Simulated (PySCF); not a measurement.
## Vertical ionisation of several complexes

Computed with PySCF 2.14.0, BP86, def2-SVP on the ligands and scalar-relativistic core potentials on the metal (def2; Stuttgart 1997 for actinides; CRENBL for Ra), no spin-orbit coupling, vacuum. One electron is taken off at the relaxed geometry; the lower of the one or two spin states computed is given. Charges are Mulliken's.

```tsv
compound	state	point group	M–first ligand (Å)	ionisation energy (eV)	−ε(HOMO) (eV)	state after	change of charge on M (e)	spin on M after (e)
[Bi(CCH)3]2+	singlet	D3h	2.068	19.54	17.03	doublet	0.17	-0.06
[Ra(H2CO)]2+	singlet	C2v	2.605	19.90	15.58	doublet	0.14	0.00
[Ra(H2O)2]2+	singlet	D2d	2.743	21.98	16.48	doublet	0.09	0.00
[Pb(NH3)3]2+	singlet	C3	2.518	19.29	16.41	doublet	0.33	0.27
[Bi(SiH3)3]2+	singlet	C3v	2.797	18.42	15.99	doublet	0.22	0.49
```

Task: What follows for compound [OsO2(CN)2]2+, state singlet, point group C2v, M–first ligand (Å) 1.687?

Result: ionisation energy (eV): 24.07, −ε(HOMO) (eV): 21.22, state after: doublet, change of charge on M (e): 0.10, spin on M after (e): -0.06.

One start shape was tried for each compound. Distances are means of the shortest metal–ligand contacts. Open shells may have lower solutions than those found. Not shown here to be minima: [Bi(SiH3)3]2+. Unstable modes were found for [Ra(H2O)2]2+. Where the spin on M lies well between 0 and 1 the hole is shared, which such functionals overdo.

Run times: 18 timed runs behind this (inputs of 5 to 13 atoms) took 1.5 s to 2.2 min of wall time each (median 23 s), on 2 threads of various AMD EPYC, Arm Neoverse and Intel Xeon processors. The hosts were shared with other jobs, which can slow a run.
